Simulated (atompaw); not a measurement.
**Mo (Z = 42): PAW (atompaw) pseudisation with LDA (PW92), scalar-relativistic reference atom.**

```
Element                 : molybdenum (Mo)
Generator               : atompaw 4.2.0.5
Type                    : PAW
Functional              : LDA (PW92)
Relativity              : scalar-relativistic
Frozen core             : [Kr]
Valence charge          : 6
Reference configuration : 4d5 5s1 5p0
Partial waves           : 5s (bound): rc 2.65 bohr; 5s channel at 0.6 Ry: rc 2.65 bohr; 5p (bound, empty): rc 3.00 bohr; 5p channel at 1.75 Ry: rc 3.00 bohr; 4d (bound): rc 1.45 bohr; 4d channel at 0.05 Ry: rc 1.45 bohr
Local potential         : troulliermartins scheme with l = 3 at 1 Ry, radius 2.05 bohr
Core correction         : smooth core density matched at 2.05 bohr
Augmentation charge     : sinc compensation charge, radius 2.90 bohr; PAW radius 3.00 bohr; waves and projectors: custom rrkj gramschmidtortho
```

All-electron outer shells of the reference configuration (LDA (PW92), scalar-relativistic, ld1.x):

```json
{"shell": "4s", "level (eV)": "-64.42", "outermost node (bohr)": "0.51", "outermost maximum (bohr)": "0.99"}
{"shell": "4p", "level (eV)": "-38.59", "outermost node (bohr)": "0.52", "outermost maximum (bohr)": "1.06"}
{"shell": "5s", "level (eV)": "-4.32", "outermost node (bohr)": "1.34", "outermost maximum (bohr)": "2.93"}
{"shell": "4d", "level (eV)": "-3.93", "outermost node (bohr)": "0.53", "outermost maximum (bohr)": "1.38"}
{"shell": "5p", "level (eV)": "-1.16", "outermost node (bohr)": "1.54", "outermost maximum (bohr)": "4.05"}
```

Calculated quality:

```json
{
  "Cutoffs needed": "45 Ry and 70 Ry (the cutoffs (Ry, on a coarse ladder) from which the occupation-weighted sum of valence levels, in a spherical-Bessel basis at the reference potential, stays within 10 and 1 mRy of its value at 400 Ry)",
  "Ghost test": "ghost states, extra bound levels that the all-electron valence spectrum of the same l lacks: s at -121.8 eV, p at -30.4 eV; a true bound ghost makes a file unfit for plane-wave use (spherical-Bessel basis up to 400 Ry, 20 bohr box)",
  "Lowest eigenvalue of the overlap operator": "0.37 (s channel)",
  "Overlap eigenvalues printed by atompaw (projector basis)": "0.068, 0.105, 0.519, 3.42, 4.99, 15.3",
  "Share of each valence orbital outside the PAW sphere": "5s 62 %, 5p 87 %, 4d 14 %"
}
```

Generation and tests took about 5.2 s on one core of a shared server CPU.
